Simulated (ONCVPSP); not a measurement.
# Cutoff test, Fm, ONCV

fermium, optimised norm-conserving Vanderbilt (ONCV), made with ONCVPSP 4.0.1 (PBE, scalar-relativistic). Core [Xe] 4f14 5d10, reference 5f12 6s2 6p6 (charge +2). Waves: 6s: rc 2.15 bohr, ncon 4, nbas 7, qcut 5.6 1/bohr, 2 projectors, debl 2.3 Ha; 6p: rc 2.45 bohr, ncon 4, nbas 7, qcut 5.2 1/bohr, 2 projectors, debl 2.6 Ha; d scattering state at 0.32 Ha: rc 2.55 bohr, ncon 3, nbas 7, qcut 3.1 1/bohr, 3 projectors, debl 1.6 Ha; 5f: rc 0.95 bohr, ncon 4, nbas 7, qcut 12.2 1/bohr, local. Local part: the f channel. Core correction: none.

In the s channel the program set the typed energies aside and used -2.752, 0.050 Ha. In the d channel the program set the typed energies aside and used 0.050, 1.650, 3.250 Ha.

Problem. For each optimised wave give the share of its norm inside rc, the residual kinetic energy above qcut (Ha) and the cutoffs (Ha) for errors of 10, 1, 0.1 and 0.01 mHa per electron.

Solution.

| wave | norm inside rc | residual KE | 10 mHa | 1 mHa | 0.1 mHa | 0.01 mHa |
| --- | --- | --- | --- | --- | --- | --- |
| 6s | 0.974 | 5.9e-06 | 7.8 | 11.0 | 13.2 | 15.1 |
| s projector 2 | 0.091 | 2.5e-05 | 6.9 | 11.3 | 14.0 | 21.6 |
| 6p | 0.929 | 1.0e-06 | 5.0 | 6.4 | 7.6 | 10.8 |
| p projector 2 | 0.106 | 3.8e-05 | 4.8 | 6.6 | 12.1 | 25.6 |
| d projector 1 | 0.194 | 5.7e-03 | 4.4 | 9.9 | 28.9 | 47.5 |
| d projector 2 | 0.152 | 5.6e-02 | 5.6 | 8.0 | 20.2 | 39.5 |
| d projector 3 | 0.143 | 4.6e-01 | 7.2 | 10.6 | 24.4 | 46.3 |
| 5f | 0.449 | 4.9e-03 | 69.1 | 153.8 | 219.9 | 284.4 |

The occupied waves need 154 Ha and 220 Ha for 1 and 0.1 mHa. Note: ghosts flagged at negative energy: s at -454.4 eV, p at -139.8 eV; GHOST(+) flagged for s at 127.9 eV. A true bound ghost makes a file unfit for plane-wave use. 1 of 4 tests not solved or not reliable.

Cost: the ONCVPSP run behind this took 6.7 s on one thread (processor not recorded).
